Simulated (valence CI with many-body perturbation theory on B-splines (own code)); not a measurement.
Bh²⁴⁺: calculated level list

Calculated by relativistic CI+MBPT: five valence electrons over a frozen Dirac-Fock core [Xe] 4f14 5d10, radial functions for each j: 7 s, 7 p, 7 d, 7 f, 4 g, 2 h, with the one-electron correlation potential Σ1, the two-electron term Σ2, the three-electron term Σ3, Breit, model QED; selected CI, second order for the rest, scaled by the run's own slope (own B-spline code, finite nucleus).

No measured spectrum was set against this ion. As an estimate, terms of the open shell hold to a few per cent of their energy, and close levels can change places; configurations with another count of f electrons can be misplaced by thousands of cm⁻¹. Among the levels kept, up to 1000 cm⁻¹ of a level comes from second order outside the variational space, and about a tenth of that is noise between levels of different J, which matters for small intervals. The start configuration was taken from a lighter ion of the sequence.

Levels 181 to 207 of 207, with energies above the lowest level, (5f5/2^3 6s^2) J=9/2. "Leading %" is the weight of the configuration and term that name the level; weights of strongly mixed levels are sums over their largest components and can fall short. In the jj column 3d3/2^4 stands for four electrons in 3d with j = 3/2.

| No. | Configuration | Term | J | E (cm⁻¹) | Leading % | Second component | g | Leading jj |
| --- | --- | --- | --- | --- | --- | --- | --- | --- |
| 181 | 5f⁴6s | ²L | 17/2 | 229020 | 55 | 16 % 5f⁴6s ⁴L | 1.048 | 5f5/2 5f7/2^3 6s (90 %) |
| 182 | 5f⁴6s | ²F | 5/2 | 229450 | 28 | 14 % 5f⁴6s ⁴D | 1.086 | 5f5/2 5f7/2^3 6s (81 %) |
| 183 | 5f⁴6s | ²D | 3/2 | 230120 | 33 | 24 % 5f⁴6s ²P | 1.021 | 5f5/2^2 5f7/2^2 6s (57 %) |
| 184 | 5f⁴6s | ²K | 15/2 | 230160 | 45 | 40 % 5f⁴6s ⁴I | 1.109 | 5f5/2 5f7/2^3 6s (92 %) |
| 185 | 5f⁴6s | ²H | 11/2 | 230230 | 28 | 26 % 5f⁴6s ⁴H | 1.083 | 5f5/2 5f7/2^3 6s (80 %) |
| 186 | 5f⁴6s | ⁴F | 9/2 | 230420 | 25 | 15 % 5f⁴6s ²H | 1.102 | 5f5/2 5f7/2^3 6s (80 %) |
| 187 | 5f⁴6s | ⁴D | 1/2 | 231030 | 61 | 27 % 5f⁴6s ²P | 0.459 | 5f5/2^2 5f7/2^2 6s (88 %) |
| 188 | 5f⁴6s | ²N | 21/2 | 233510 | 65 | 35 % 5f⁴6s ⁴M | 1.079 | 5f5/2 5f7/2^3 6s (86 %) |
| 189 | 5f⁴6s | ⁴H | 13/2 | 233840 | 50 | 20 % 5f⁴6s ²K | 1.162 | 5f5/2^2 5f7/2^2 6s (46 %) |
| 190 | 5f⁵ | ⁶F° | 5/2 | 233850 | 26 | 21 % 5f⁵ ⁴P° | 1.356 | 5f5/2^4 5f7/2 (57 %) |
| 191 | 5f⁴6s | ⁴F | 9/2 | 236340 | 38 | 36 % 5f⁴6s ²G | 1.179 | 5f5/2 5f7/2^3 6s (70 %) |
| 192 | 5f⁴6s | ²G | 7/2 | 237140 | 35 | 34 % 5f⁴6s ⁴H | 0.913 | 5f5/2^2 5f7/2^2 6s (62 %) |
| 193 | 5f⁵ | ⁴G° | 11/2 | 237220 | 28 | 17 % 5f⁵ ²H° | 1.189 | 5f5/2^4 5f7/2 (60 %) |
| 194 | 5f⁴6s | ²I | 13/2 | 237710 | 47 | 32 % 5f⁴6s ²K | 1.032 | 5f5/2 5f7/2^3 6s (90 %) |
| 195 | 5f⁴6s | ⁴G | 11/2 | 238470 | 29 | 19 % 5f⁴6s ²I | 1.127 | 5f5/2 5f7/2^3 6s (54 %) |
| 196 | 5f⁴6s | ²D | 5/2 | 238770 | 32 | 26 % 5f⁴6s ⁴G | 1.004 | 5f5/2 5f7/2^3 6s (64 %) |
| 197 | 5f⁴6s | ²G | 7/2 | 239620 | 39 | 24 % 5f⁴6s ⁴G | 1.019 | 5f5/2 5f7/2^3 6s (78 %) |
| 198 | 5f⁴6s | ⁴G | 11/2 | 239820 | 40 | 23 % 5f⁴6s ⁴H | 1.140 | 5f5/2 5f7/2^3 6s (79 %) |
| 199 | 5f⁴6s | ²G | 9/2 | 240010 | 30 | 19 % 5f⁴6s ⁴H | 1.104 | 5f5/2 5f7/2^3 6s (63 %) |
| 200 | 5f⁴6s | ²D | 3/2 | 241310 | 40 | 21 % 5f⁴6s ⁴F | 0.938 | 5f5/2 5f7/2^3 6s (60 %) |
| 201 | 5f⁴6s | ²I | 13/2 | 241390 | 47 | 22 % 5f⁴6s ⁴H | 1.094 | 5f5/2 5f7/2^3 6s (87 %) |
| 202 | 5f⁴6s | ²M | 19/2 | 241950 | 51 | 42 % 5f⁴6s ²N | 1.010 | 5f5/2 5f7/2^3 6s (96 %) |
| 203 | 5f⁴6s | ²F | 5/2 | 242020 | 24 | 17 % 5f⁴6s ⁴G | 1.002 | 5f5/2 5f7/2^3 6s (63 %) |
| 204 | 5f⁵ | ⁴I° | 9/2 | 242240 | 30 | 17 % 5f⁵ ²H° | 0.991 | 5f5/2^3 5f7/2^2 (78 %) |
| 205 | 5f⁵ | ⁶H° | 5/2 | 242320 | 23 | 22 % 5f⁵ ⁶F° | 0.922 | 5f5/2^3 5f7/2^2 (82 %) |
| 206 | 5f⁴6s | ²G | 7/2 | 242620 | 32 | 19 % 5f⁴6s ²F | 1.126 | 5f5/2 5f7/2^3 6s (76 %) |
| 207 | 5f⁵ | ⁴P° | 3/2 | 243080 | 29 | 27 % 5f⁵ ⁶P° | 1.648 | 5f5/2^4 5f7/2 (72 %) |

Where two levels of one J and parity lie close, their mixing, g and order are uncertain.

Run time: the calculation behind this needed 31 min (wall time) on one thread of Intel Xeon at 2.3 GHz. The host was shared with other jobs, which can slow a run.
